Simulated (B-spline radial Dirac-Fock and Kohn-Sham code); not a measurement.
# Elastic and transport cross sections of flerovium for electrons

The computed values come from a radial B-spline solver: relativistic (Dirac) partial waves in the static field of the Dirac-Fock atom with Furness-McCarthy exchange, without polarisation or absorption potentials. Below a few hundred eV the neglected polarisation potential matters, most of all at small angles. σ_tr1 and σ_tr2 weight the cross section with 1 − P₁ and 1 − P₂ of cos θ; "backward" is the share scattered beyond 90°.

```tsv
energy (eV)	σ (a₀²)	σ_tr1 (a₀²)	σ_tr2 (a₀²)	σ/σ_tr1	backward (%)
50	46.7	19.5	27.6	2.40	16
53.1	47.5	17.8	26.9	2.66	14
60.2	49.3	14.8	25.2	3.33	10
89.1	50.2	12.3	16.3	4.09	9.1
97.4	45.8	13.4	14.1	3.42	12
100	?	?	?	?	?
108	39.3	14.1	12.0	2.79	16
112	37.1	14.0	11.4	2.65	17
118	34.4	13.5	10.7	2.54	18
140	29.1	10.8	8.67	2.70	17
141	29.0	10.6	8.59	2.73	17
156	27.6	8.88	7.40	3.10	15
194	25.6	6.06	5.27	4.23	12
197	25.5	5.91	5.16	4.31	12
```

Problem. Fill in the row for 100 eV.

Solution. σ = 44.2 a₀², σ_tr1 = 13.7 a₀², σ_tr2 = 13.5 a₀², σ/σ_tr1 = 3.23, backward 13 %. The ratio σ/σ_tr1 is roughly the number of elastic collisions that randomise the direction.
